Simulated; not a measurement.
One start relaxed at several levels (unnamed code in def2-TZVP; correlated levels with the program's default frozen cores; the program runs unrestricted): SiHF, multiplicity 3.

```xyz
3

Si    -0.0266    -0.0788     0.6961
H     -0.6943    -0.8605    -0.2854
F      0.7209     0.9393    -0.4108
```
Charge 0, spin multiplicity 3.

CCSD(T) started from a stationary point reached with PBE0/def2-TZVP. Bonds are judged by distance (1.2 times the sum of covalent radii, 1.32 for bridging hydrogen, 1.5 where pieces are held stiffly; atoms across a flat four-ring of two O, N, S or halogen bridges, and doubly bridged s-block atoms, are not joined).

The multiplicity alone is fixed; the levels may sit in different spatial states.

```tsv
level	first stationary point	lowering from it (kcal/mol)	final structure	point group	F–Si bonds (Å)	Si–H bonds (Å)	lowest mode (cm⁻¹)	rough cost (core-s, shared machine)
PBE	minimum	0.0	same bonds, bent, 114°	Cs	1.627	1.507	634	20
r2SCAN	minimum	0.0	same bonds, bent, 114°	Cs	1.608	1.491	671	30
B3LYP (VWN5)	minimum	0.0	same bonds, bent, 114°	Cs	1.614	1.495	660	20
PBE0	minimum	0.0	same bonds, bent, 114°	Cs	1.606	1.494	668	20
CCSD(T)	minimum	0.0	same bonds, bent, 114°	Cs	1.608	1.489	682	400 (from a pre-relaxed start)
```

PBE: At this level the state lies 34.3 kcal/mol above the end found at multiplicity 1.
PBE, r2SCAN, B3LYP (VWN5), PBE0: At the end point <S²> = 2.00.
r2SCAN: At this level the state lies 28.8 kcal/mol above the end found at multiplicity 1.
B3LYP (VWN5): At this level the state lies 38.1 kcal/mol above the end found at multiplicity 1.
PBE0: At this level the state lies 33.0 kcal/mol above the end found at multiplicity 1.
CCSD(T): At this level the state lies 38.0 kcal/mol above the end found at multiplicity 1, a state with doubts of its own.
CCSD(T): At the end point <S²> of the reference = 2.01.
